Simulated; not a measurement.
# CH4AlIn: structure from calculated spectroscopic constants

These gas-phase data were calculated for one isomer of CH4AlIn at B3LYP-D3(BJ)/def2-SVP (harmonic, unscaled wavenumbers; equilibrium rotational constants with average atomic masses):

* rotational constants: 22.29, 1.462, 1.414 GHz
* all wavenumbers above 1500 cm⁻¹: 3070, 2995, 1895, 1893
* dipole moment: 2.27 D (PBE0/def2-TZVPD)

Candidates:

(1) `[CH3][AlH][In]`, a singlet
(2) `[AlH2][CH2][In]`, a singlet

Task: Which structure fits?

Result: Candidate (2). 2 modes lie between 1700 and 2050 cm⁻¹, one for each Al–H bond, while (1) has 1.

The same quantities for all candidates:

|  | rotational constants (GHz) | wavenumbers above 1500 cm⁻¹ | dipole (D) | E above the lowest, B3LYP-D3(BJ)/def2-SVP (kcal/mol) |
| --- | --- | --- | --- | --- |
| (1) | 19.39, 1.265, 1.196 | 3105, 3070, 2996, 1780 | 1.65 | 0.9 |
| (2) | 22.29, 1.462, 1.414 | 3070, 2995, 1895, 1893 | 2.27 | 0.0 |

Each candidate is one conformer. Atoms past krypton carry core potentials. Programs: an electronic-structure code.

Timing: 6 timed runs behind this (inputs of 7 atoms) took 8.4 to 89 s of wall time each (median 47 s), on one thread of Arm Neoverse V2. Launch command: `dft run input.yaml --threads 1 --pin off --max-ram 2610MiB --events-out events.jsonl --progress --plain --runs-dir runs`. The hosts were shared, and the program was a development build.
